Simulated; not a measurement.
Mulliken charges of `O[Si]1(F)CS1` from PBE/def2-TZVPP (PBE0-D4/def2-TZVP geometry).

| atom | x (Å) | y (Å) | z (Å) | charge (e) |
| --- | --- | --- | --- | --- |
| O1 | 0.128 | 1.192 | 1.506 | -0.328 |
| Si2 | 0.585 | 0.279 | 0.248 | 0.610 |
| F3 | 2.089 | -0.096 | 0.547 | -0.262 |
| C4 | -0.452 | -0.931 | -0.613 | -0.244 |
| S5 | -0.066 | 0.622 | -1.672 | -0.224 |
| H6 | -0.657 | 1.730 | 1.385 | 0.203 |
| H7 | -1.515 | -1.027 | -0.408 | 0.120 |
| H8 | -0.020 | -1.827 | -1.049 | 0.125 |

Problem. By hand: the dipole of these point charges (1 e Å = 4.8032 D).

Solution. Σ q r = (-0.425, -0.108, 0.139) e Å, of length 0.460 e Å = 2.21 D.

Problem. How does the dipole of the full density compare? (Best estimate.)

Solution. Computed: (-0.415, -0.014, 0.122) e Å, 2.08 D; the point charges give 1.06 times that, at 12° from its direction.

Point charges leave out the atoms' own dipoles, such as those of lone pairs, and Mulliken's split depends on the basis, so the close match here is no proof of good charges.

Wall-clock times of runs on this molecule (8 atoms): PBE0-D4/def2-TZVPP single point, 3.9 s; PBE0-D4/def2-TZVP relaxation, 43 s; PBE0-D4/def2-TZVP vibrational analysis, 2.7 min. They ran on 2 threads of Arm Neoverse V2. The hosts were shared, and the program was a development build.
